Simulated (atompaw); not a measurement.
# Si (Z = 14): PAW (atompaw) pseudisation with PBE, scalar-relativistic reference atom.

Si (Z = 14), PAW, made with atompaw 4.2.0.5 (PBE, scalar-relativistic). Core [Ne], reference 3s2 3p1.5 (charge +0.5). Waves: 3s (bound): rc 1.95 bohr; 3s channel at 0.1 Ry: rc 1.95 bohr; 3p (bound): rc 1.45 bohr; 3p channel at 1.65 Ry: rc 1.45 bohr. Local part: bessel scheme, radius 1.85 bohr. Core correction: smooth core density matched at 1.45 bohr. Augmentation charge: sinc compensation charge, radius 1.75 bohr; PAW radius 1.95 bohr; waves and projectors: custom rrkj vanderbiltortho.

All-electron outer shells of the reference configuration (PBE, scalar-relativistic, ld1.x):

```tsv
shell	level (eV)	outermost node (bohr)	outermost maximum (bohr)
3s	-14.73	0.72	1.77
3p	-7.68	0.72	2.09
```

Does the generator finish with these settings?

Yes, a potential is produced.

Estimate the cutoffs (Ry, on a coarse ladder) from which the occupation-weighted sum of valence levels, in a spherical-Bessel basis at the reference potential, stays within 10 and 1 mRy of its value at 400 Ry.

15 Ry and 25 Ry.

Does the potential have ghost states?

No extra level below or beside the all-electron valence levels (s, p, d, f tested).

Is the overlap operator S = 1 + Σ q|β⟩⟨β| positive definite (Bessel basis up to 400 Ry)?

Yes: its lowest eigenvalue is 0.46 (s channel).

Which valence shell sets the plane-wave cutoff?

3p: its level needs 21 Ry to come within 1 mRy, against 8 Ry for 3s.

The atompaw run behind this took 1.3 s of wall time on one thread (processor not recorded).
